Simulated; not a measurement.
Reactions of CH₃AlF₂Se, SMILES `C[Se][Al]([F])[F]`.

Gas-phase electronic energies from the program, PBE0-D4/def2-TZVP geometries. CBS: MP2 limit from def2 TZ/QZ plus the TZ coupled-cluster correction, frozen cores. This one scheme is used for every species. Functionals use def2-TZVPP. def2 core potentials past Kr. For Br, Ge, In, Se outer-core shells are correlated without core-valence functions, which leaves a few kJ/mol of doubt a bond. Scalar relativity is left out up to krypton. One conformer a species, not always the lowest.

| reaction | CCSD(T)/CBS(def2) (kcal/mol) |
| --- | --- |
| `C[Se][Al]([F])[F]` + `C[O][Ge]([CH3])([OH])[Cl]` → `C[O][Ge]([CH3])([Cl])[Se]C` + `[OH][Al]([F])[F]` | ? |
| `C[Se][Al]([F])[F]` + acetonitrile → `C[Se]CC#N` + `[F][AlH][F]` | 37.5 |
| `C[Se][Al]([F])[F]` + `Cl[SiH2]Br` → `C[Se][SiH2]Cl` + `[F][Al]([F])[Br]` | -3.4 |
| `C[Se][Al]([F])[F]` + `[InH3]` → `C[Se][InH2]` + `[F][AlH][F]` | -3.4 |
| `C[Se][Al]([F])[F]` + H₂Se → `[F][Al]([F])[SeH]` + `C[SeH]` | -1.1 |
| `C[Se][Al]([F])[F]` + `C[SiH2]N[SiH3]` → `C[SiH2]N(C)[SiH3]` + `[F][Al]([F])[SeH]` | 7.4 |
| `C[Se][Al]([F])[F]` + `N=C=O` → `O=C=[N][Al]([F])[F]` + `C[SeH]` | -5.3 |
| `C[Se][Al]([F])[F]` + `N[Si](Cl)(Cl)Cl` → `CN[Si](Cl)(Cl)Cl` + `[F][Al]([F])[SeH]` | ? |

(1) Fill in the missing values. (Estimate.)

Largest T1 diagnostic: 0.018, for `N=C=O`.

Answers

(1) Computed: `C[Se][Al]([F])[F]` + `C[O][Ge]([CH3])([OH])[Cl]` → `C[O][Ge]([CH3])([Cl])[Se]C` + `[OH][Al]([F])[F]`: -9.9 kcal/mol; `C[Se][Al]([F])[F]` + `N[Si](Cl)(Cl)Cl` → `CN[Si](Cl)(Cl)Cl` + `[F][Al]([F])[SeH]`: +5.9 kcal/mol.

Wall times of runs on species here (3 to 16 atoms): PBE0-D4/def2-TZVPP single point (21 runs), 0.55 to 14 s each on 2 to 8 threads, plus one NVIDIA H100 GPU for 3 of the runs; PBE0-D4/def2-TZVP vibrational analysis (19 runs), 4.5 s to 20 min each on 2 to 8 threads, plus one NVIDIA H100 GPU for 2 of the runs. They ran on various AMD EPYC, Arm Neoverse and Intel Xeon processors (where recorded). Some hosts and some GPUs were shared, and the program was a development build.
